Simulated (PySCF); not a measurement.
Ionisation energy of Po⁴²⁺ by level of theory

Po⁴²⁺ [Kr] 4d6 [4d3/2^4 4d5/2^2, M_J = 4] → Po⁴³⁺ [Kr] 4d5 [4d3/2^4 4d5/2^1, M_J = 5/2], as a difference of total energies. All numbers are calculated (PySCF 2.14, the two-component X2C-1e Hamiltonian, in an uncontracted even-tempered set (16 s from 5.3 bohr⁻², ratio 2.8; 14 p from 6.9 bohr⁻², ratio 2.8; 9 d from 6.9 bohr⁻², ratio 2.8; 3 f from 28 bohr⁻², ratio 3)). Correlated levels: [Ar] 3d10 frozen; the 90 highest virtual spinors dropped. "Screened" scales the spin-orbit matrix elements by Boettger's factors to mimic the two-electron term; Breit and QED terms are absent.

```tsv
method	ionisation energy (eV)
GHF (spin-free)	2121.1
GMP2 (spin-free)	2121.5
GHF (screened spin-orbit)	2115.3
GMP2 (screened spin-orbit)	2115.1
```

Breit and QED terms and the two-electron picture change are absent.

The spin-free rows relax to the high-spin LS determinant and lack the spin-orbit shift.

The labels give the starting determinants; with spin-orbit coupling the two ends relaxed to ⟨J²⟩ = 20.01, ⟨L²⟩ = 13.04, ⟨S²⟩ = 2.96 and ⟨J²⟩ = 8.75, ⟨L²⟩ = 6.53, ⟨S²⟩ = 2.86.

For comparison: 2115 ± 4 eV (theoretical estimate listed by NIST; NIST Atomic Spectra Database, ionization energies).
